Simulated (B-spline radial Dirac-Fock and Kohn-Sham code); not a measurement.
**Neutral polonium: differential elastic cross section for electrons at 33.9 keV**

Method: relativistic (Dirac) partial waves in the static field of the Dirac-Fock atom with Furness-McCarthy exchange, without polarisation or absorption potentials. Computed with a radial finite-basis atomic code.

```
θ (°)  dσ/dΩ (Å²/sr)  Sherman function
    5           2.43             0.000
   10          0.302             0.000
   15         0.0869            -0.002
   20         0.0363            -0.003
   25         0.0176            -0.001
   30        0.00958             0.008
   35        0.00574             0.023
   40        0.00370             0.043
   45        0.00253             0.063
   50        0.00181             0.078
   55        0.00136             0.084
   60        0.00105             0.077
   65       0.000841             0.055
   70       0.000693             0.019
   75       0.000585            -0.028
   80       0.000506            -0.083
   85       0.000447            -0.141
   90       0.000402            -0.199
   95       0.000369            -0.251
  100       0.000343            -0.296
  105       0.000323            -0.331
  110       0.000309            -0.354
  115       0.000297            -0.367
  120       0.000289            -0.369
  125       0.000283            -0.362
  130       0.000279            -0.347
  135       0.000275            -0.326
  140       0.000273            -0.299
  145       0.000272            -0.268
  150       0.000271            -0.234
  155       0.000270            -0.198
  160       0.000270            -0.160
  165       0.000270            -0.121
  170       0.000270            -0.081
  175       0.000270            -0.041
```

The total elastic cross section is 0.479 Å², the first transport cross section 0.00828 Å² and the second, weighted with (3/2) sin²θ, 0.0160 Å². The mean deflection is ⟨1 − cos θ⟩ = 0.0173, and 0.40 % of the collisions scatter beyond 90°.

Phase shifts modulo π (rad) for κ = −1 to −5: -0.776, 0.902, 0.054, -0.513, -0.920.
